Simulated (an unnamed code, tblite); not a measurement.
Removing an electron: cis-[MnF2(acac)2]- (C₁₀H₁₄F₂MnO₄⁻). The state is a quintet with charge -1. Geometry: PBE-D4/def2-SVP. The unnamed code, gas phase; energy differences of separate SCF runs; the oxidised species was run as a quartet alone.

```xyz
31

Mn   -0.776    0.278   -1.385
F    -0.708   -1.179   -2.426
F    -1.707    1.260   -2.548
O     0.240   -0.752    0.028
C     1.329   -1.392   -0.167
C     1.554   -2.554    0.787
C     2.288   -1.118   -1.161
C     2.187   -0.026   -2.076
C     3.270    0.122   -3.143
O     1.266    0.832   -2.086
H     2.555   -3.017    0.685
H     1.410   -2.207    1.831
H     0.776   -3.323    0.598
H     3.166   -1.777   -1.228
H     4.164   -0.507   -2.958
H     3.568    1.187   -3.219
H     2.836   -0.159   -4.126
O    -2.507   -0.366   -0.139
C    -2.631   -0.051    1.073
C    -3.560   -0.930    1.910
C    -1.976    1.039    1.720
C    -1.070    1.910    1.080
C    -0.484    3.073    1.868
O    -0.663    1.835   -0.127
H    -3.072   -1.917    2.055
H    -3.801   -0.502    2.903
H    -4.496   -1.115    1.345
H    -2.209    1.230    2.777
H    -0.882    3.146    2.898
H    -0.685    4.020    1.326
H     0.620    2.960    1.906
```

The xTB rows come from tblite. Single mean-field runs in def2-TZVP are fitted with def2-universal-jkfit.

Question: Estimate orbital energies and vertical ionisation energies at: GFN1-xTB; GFN2-xTB; PBE-D4/def2-TZVP; BLYP-D4/def2-TZVP; r2SCAN-D4/def2-TZVP.

Answer: 
| level | −HOMO (eV) | vertical IE (eV) | −LUMO (eV) | HOMO–LUMO gap (eV) | remarks |
| --- | --- | --- | --- | --- | --- |
| GFN1-xTB | – | 8.46 | – | – | – |
| GFN2-xTB | – | 6.49 | – | – | – |
| PBE-D4/def2-TZVP | 0.30 | 2.84 | -1.00 | 1.29 | spin-contaminated (⟨S²⟩ 3.91) (quartet) |
| BLYP-D4/def2-TZVP | 0.15 | 2.74 | -1.17 | 1.32 | spin-contaminated (⟨S²⟩ 3.88) (quartet) |
| r2SCAN-D4/def2-TZVP | 0.82 | 3.22 | -0.90 | 1.72 | spin-contaminated (⟨S²⟩ 4.01) (quartet) |

Run but left out: HF/def2-TZVP, PBE0-D4/def2-TZVP, PBE-QIDH/def2-TZVP (neutral quartet: ⟨S²⟩ 4.17 to 5.07, where a pure state has 3.75).  HOMO and LUMO are the levels of the spin that leaves or enters (xTB has no such levels and no spin-polarisation term). Other spin states of the ions may lie lower, which would lower the ionisation energy or raise the affinity. Raw xTB energy differences between charge states are shifted by several eV; the methods need an empirical correction for them.

Wall times with 31 atoms in the input: PBE-D4/def2-TZVP single point in the unnamed code (2 runs), 4.3 to 4.8 s each on one NVIDIA H100 GPU, with 2 threads; BLYP-D4/def2-TZVP single point in the unnamed code (2 runs), 5.5 s each on one NVIDIA H100 GPU, with 2 threads; r2SCAN-D4/def2-TZVP single point in the unnamed code (2 runs), 6 to 7 s each on one NVIDIA H100 GPU, with 2 threads. They ran on 2 threads of AMD EPYC 7R13, plus one NVIDIA H100 GPU. Each time covers all that its run computed. The hosts and some GPUs were shared, so the times are rough. The unnamed code was a development build.
